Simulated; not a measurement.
**Nudged elastic band run: TiC32Cl4**

input.yaml

```yaml
crystal:
  lattice:
    - [9.864, 0.0, 0.0]
    - [-4.932, 8.542475, 0.0]
    - [0.0, 0.0, 13.0]
  atoms:
    - { symbol: C, position: [0.00023044, 0.00016599, 0.06116045] }
    - { symbol: C, position: [0.16689514, 0.08349897, 0.06115354] }
    - { symbol: C, position: [0.00022214, 0.25016789, 0.06114007] }
    - { symbol: C, position: [0.16690527, 0.33350917, 0.06113358] }
    - { symbol: C, position: [0.00022855, 0.50017033, 0.0611884] }
    - { symbol: C, position: [0.16689725, 0.58350461, 0.06118832] }
    - { symbol: C, position: [0.00022899, 0.75016989, 0.06127244] }
    - { symbol: C, position: [0.1668965, 0.83350367, 0.06127274] }
    - { symbol: C, position: [0.25023198, 0.00016994, 0.06124536] }
    - { symbol: C, position: [0.41689775, 0.08350415, 0.06128818] }
    - { symbol: C, position: [0.25023453, 0.25016399, 0.06117782] }
    - { symbol: C, position: [0.41690037, 0.33350345, 0.06125486] }
    - { symbol: C, position: [0.25023633, 0.50017937, 0.06112193] }
    - { symbol: C, position: [0.41689858, 0.58350487, 0.06122914] }
    - { symbol: C, position: [0.25022986, 0.75017094, 0.06127296] }
    - { symbol: C, position: [0.41689571, 0.83350303, 0.06129835] }
    - { symbol: C, position: [0.50022952, 0.00016982, 0.06131301] }
    - { symbol: C, position: [0.66689579, 0.08350233, 0.06127712] }
    - { symbol: C, position: [0.50023092, 0.25016952, 0.06129068] }
    - { symbol: C, position: [0.66689623, 0.33350453, 0.0612792] }
    - { symbol: C, position: [0.50022948, 0.50016901, 0.06127151] }
    - { symbol: C, position: [0.66689589, 0.58350314, 0.06131066] }
    - { symbol: C, position: [0.50022966, 0.75017111, 0.06128286] }
    - { symbol: C, position: [0.66689507, 0.83350172, 0.06129532] }
    - { symbol: C, position: [0.75022494, 0.00016592, 0.06126417] }
    - { symbol: C, position: [0.91689109, 0.08349168, 0.06118671] }
    - { symbol: C, position: [0.7502273, 0.25016921, 0.06123132] }
    - { symbol: C, position: [0.9168888, 0.33350606, 0.06113728] }
    - { symbol: C, position: [0.75022982, 0.50017029, 0.06129509] }
    - { symbol: C, position: [0.91689564, 0.58350416, 0.0612716] }
    - { symbol: C, position: [0.7502279, 0.75016943, 0.06128985] }
    - { symbol: C, position: [0.91689337, 0.83350048, 0.06124735] }
    - { symbol: Ti, position: [0.07917718, 0.27749587, 0.43261096] }
    - { symbol: Cl, position: [0.08917044, 0.07482104, 0.37485231] }
    - { symbol: Cl, position: [0.28303106, 0.49197983, 0.3780792] }
    - { symbol: Cl, position: [-0.13430188, 0.26847886, 0.37751967] }
    - { symbol: Cl, position: [0.07881902, 0.2745255, 0.60054058] }
basis:
  ecutwfc: 420.0
kpoints:
  mp_grid: { grid: [2, 2, 1] }
hamiltonian:
  xc: pbe
  pseudopotentials: { kind: paw, paw: { folder: soft_1 } }
scf:
  occupations: { method: gaussian, width: 0.05 }
  lower_state_search: "off"
neb:
  images: 7
  f_tol: 0.03
  initial_path: idpp
  max_iterations: 40
  spring: 10.0
  final_atoms:
    - { symbol: C, position: [0.00022898, 0.00016988, 0.06127244] }
    - { symbol: C, position: [0.16689649, 0.08350366, 0.06127274] }
    - { symbol: C, position: [0.00023043, 0.25016598, 0.06116045] }
    - { symbol: C, position: [0.16689513, 0.33349896, 0.06115354] }
    - { symbol: C, position: [0.00022213, 0.50016788, 0.06114007] }
    - { symbol: C, position: [0.16690526, 0.58350916, 0.06113358] }
    - { symbol: C, position: [0.00022854, 0.75017032, 0.0611884] }
    - { symbol: C, position: [0.16689724, 0.8335046, 0.06118832] }
    - { symbol: C, position: [0.25022985, 0.00017093, 0.06127296] }
    - { symbol: C, position: [0.4168957, 0.08350302, 0.06129835] }
    - { symbol: C, position: [0.25023197, 0.25016993, 0.06124536] }
    - { symbol: C, position: [0.41689774, 0.33350414, 0.06128818] }
    - { symbol: C, position: [0.25023452, 0.50016398, 0.06117782] }
    - { symbol: C, position: [0.41690036, 0.58350344, 0.06125486] }
    - { symbol: C, position: [0.25023632, 0.75017936, 0.06112193] }
    - { symbol: C, position: [0.41689857, 0.83350486, 0.06122914] }
    - { symbol: C, position: [0.50022965, 0.0001711, 0.06128286] }
    - { symbol: C, position: [0.66689506, 0.08350171, 0.06129532] }
    - { symbol: C, position: [0.50022951, 0.25016981, 0.06131301] }
    - { symbol: C, position: [0.66689578, 0.33350232, 0.06127712] }
    - { symbol: C, position: [0.50023091, 0.50016951, 0.06129068] }
    - { symbol: C, position: [0.66689622, 0.58350452, 0.0612792] }
    - { symbol: C, position: [0.50022947, 0.750169, 0.06127151] }
    - { symbol: C, position: [0.66689588, 0.83350313, 0.06131066] }
    - { symbol: C, position: [0.75022789, 0.00016942, 0.06128985] }
    - { symbol: C, position: [0.91689336, 0.08350047, 0.06124735] }
    - { symbol: C, position: [0.75022493, 0.25016591, 0.06126417] }
    - { symbol: C, position: [0.91689108, 0.33349167, 0.06118671] }
    - { symbol: C, position: [0.75022729, 0.5001692, 0.06123132] }
    - { symbol: C, position: [0.91688879, 0.58350605, 0.06113728] }
    - { symbol: C, position: [0.75022981, 0.75017028, 0.06129509] }
    - { symbol: C, position: [0.91689563, 0.83350415, 0.0612716] }
    - { symbol: Ti, position: [0.07917717, 0.52749586, 0.43261096] }
    - { symbol: Cl, position: [0.08917043, 0.32482103, 0.37485231] }
    - { symbol: Cl, position: [0.28303105, 0.74197982, 0.3780792] }
    - { symbol: Cl, position: [-0.13430189, 0.51847885, 0.37751967] }
    - { symbol: Cl, position: [0.07881901, 0.52452549, 0.60054058] }
  order_check: true
```

Run as:

```bash
$ dft run input.yaml --threads 4 --pin off --max-ram 10240MiB --backend cpu --events-out ev --progress --plain --runs-dir out
```

Output, in part (warnings, iteration lines):

```
NEB end point (image 8): max|allowed force component| = 5.130e-3 eV/Å (the criterion of neb.relax_end_points is 1.000e-2)
NEB iter   1: max|band force component| = 3.434e0 eV/Å  barrier→ = 0.4207 eV  barrier← = 0.4207 eV  Δτ_max = 0.1427 Å  (110 SCF iters)
NEB iter   2: max|band force component| = 3.243e-1 eV/Å  barrier→ = 0.0051 eV  barrier← = 0.0051 eV  CI = image 5  Δτ_max = 0.0236 Å  (63 SCF iters)
NEB iter   3: max|band force component| = 1.753e-1 eV/Å  barrier→ = 0.0017 eV  barrier← = 0.0017 eV  CI = image 4  Δτ_max = 0.0116 Å  (49 SCF iters)
NEB iter   4: max|band force component| = 1.925e-2 eV/Å  barrier→ = 0.0000 eV  barrier← = 0.0000 eV  CI = image 5  CI's point: of a kind that is not told: the force calls were inconclusive, a negative curvature could not be distinguished from the path's own, the only one lies far off the path, or fixed occupations may fill a level only in part  Δτ_max = 0.0000 Å  (446 SCF iters)
```

It converged. The top lies less than 8 meV above the higher end, about what the thresholds resolve: the motion is nearly free. By the program's own check the climbing image is of a kind that is not told: the force calls were inconclusive, a negative curvature could not be distinguished from the path's own, the only one lies far off the path, or fixed occupations may fill a level only in part (lowest curvatures found: 0.00 and 0.01 eV/Å²). Limits of this set-up: slab without dipole correction, no dispersion correction for a molecule that may bind weakly, a typed lattice constant that wasn't relaxed here.

Final band:

```tsv
image	path coordinate (Å)	energy (eV)
0	0.00	0.000
1	0.64	0.000
2	1.29	0.000
3	1.93	0.000
4	2.57	0.000
5	3.21	0.000
6	3.85	0.000
7	4.49	0.000
8	5.13	0.000
```

The run took 14 min on 4 threads of Arm Neoverse V1 (shared host), peak memory 6.1 GiB.
